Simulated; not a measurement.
Question: Coulomb parameter of the 3d shell of the chromium ion Cr2+ in the model configuration [Ar] 3d3 4p1, as a second difference U = [E(n + 1) + E(n - 1) - 2 E(n)] / (1)^2 with all orbitals relaxed. "Bare": the charge of the atom changes with n. "Screened": the 4p shell takes up the change at fixed total charge, which measures U(3d,3d) + U(4p,4p) - 2 U(3d,4p). All-electron calculation, scalar-relativistic Kohn-Sham, PBE, spin-unpolarised, spherical densities, finite nucleus; Fermi nuclear charge, rms radius 3.6452 fm. Program: a radial shooting solver on a logarithmic mesh with Libxc functionals. Estimate both.

Answer: U(bare) = 16.051 eV, U(screened by 4p) = 4.911 eV, against the Slater integral F0(3d,3d) = 22.216 eV with frozen orbitals.

Run times: 5 timed runs behind this needed 0.05 to 0.06 s of wall time each (median 0.06 s), on one thread (processor not recorded).
